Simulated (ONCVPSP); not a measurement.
**Before and after: ONCV potential for uranium (U)**

* Element: U (Z = 92)
* Generator: ONCVPSP 4.0.1
* Type: optimised norm-conserving Vanderbilt (ONCV)
* Functional: PBE
* Relativity: fully relativistic
* Frozen core: [Xe] 4f14 5d10
* Valence charge: 14
* Reference configuration: 5f3 6s2 6p6 6d1 7s2
* Partial waves: 6s+7s: rc 2.10 bohr, ncon 4, nbas 7, qcut 4.3 1/bohr, 2 projectors; 6p: rc 1.90 bohr, ncon 3, nbas 6, qcut 3.5 1/bohr, 2 projectors, debl 1.5 Ha; 6d: rc 3.65 bohr, ncon 5, nbas 10, qcut 4.3 1/bohr, 2 projectors, debl 2.8 Ha; 5f: rc 1.55 bohr, ncon 3, nbas 8, qcut 12.8 1/bohr, 2 projectors, debl 3.3 Ha
* Local potential: polynomial inside 1.35 bohr (lpopt 1, dvloc0 0 Ha)
* Core correction: Teter function, fcfact 3.5, rcfact 1.8

Open shells are filled in proportion to 2j + 1.

Change: d: rc 4.76.

Cutoffs: the cutoffs (Ha) at which the residual kinetic energy of the hardest occupied pseudo-wave falls to 1 and 0.1 mHa per electron; they do not see the model core or the augmentation charge, which bear on the density cutoff. Errors are all-electron minus pseudo energies relative to the spin-unpolarised reference configuration.

Problem. How do hardness, ghosts and transferability respond?

Solution. The potential gets neither clearly harder nor softer (51 Ha and 59 Ha → 51 Ha and 59 Ha); of the 3 tests that both files solve, the error grows in 2 and shrinks in 1 by more than 15 % and 0.3 meV (median size 13.1 → 12.7 meV); neither file shows a bound ghost.

| quantity | base | changed |
| --- | --- | --- |
| cutoff, loose | 51 Ha | 51 Ha |
| cutoff, tight | 59 Ha | 59 Ha |
| loose cutoff by channel | s 10 Ha, p 28 Ha, d 5.0 Ha, f 51 Ha | s 10 Ha, p 28 Ha, d 4.4 Ha, f 51 Ha |
| bound ghosts | none | none |
| GHOST(+) flags under 300 eV | s at 2.8 eV, p3/2 at 94.0 eV, p1/2 at 128.0 eV | s at 2.8 eV, p3/2 at 94.0 eV, p1/2 at 128.0 eV, d5/2 at 161.6 eV, d3/2 at 258.0 eV |
| tests with a reliable result | 3 of 4 | 3 of 4 |
| error for 5f3 6s2 6p6 6d1 7s1, meV [ΔE 6.72 eV] | -6.7 | -13 |
| error for 5f3 6s2 6p6 6d1 7s0, meV [ΔE 18.76 eV] | -55 | -85 |
| error for 5f3 6s2 6p6 6d2 7s1, meV [ΔE 1.97 eV] | -13 | -11 |
| s: phases at 2.13 bohr within 0.05 rad from the reference energy up to (Ha; the scan ends near 5) | to the end of the scan | to the end of the scan |
| p3/2: phases at 1.93 bohr within 0.05 rad from the reference energy up to (Ha; the scan ends near 5) | 3.0 | 3.0 |
| p1/2: phases at 1.93 bohr within 0.05 rad from the reference energy up to (Ha; the scan ends near 5) | 2.8 | 2.8 |
| f7/2: phases at 1.57 bohr within 0.05 rad from the reference energy up to (Ha; the scan ends near 5) | to the end of the scan | to the end of the scan |
| f5/2: phases at 1.57 bohr within 0.05 rad from the reference energy up to (Ha; the scan ends near 5) | to the end of the scan | to the end of the scan |
| rms error of d²Exc/dni dnj with the model core, mHa | 1.53 | 1.55 |

The phases are scanned on a grid, which can step over a narrow ghost, so a range of agreement may be shorter than given.

Timing: of two timed runs behind this, the shorter took 10 s of wall time and the longer 11 s, on one thread (processor not recorded).
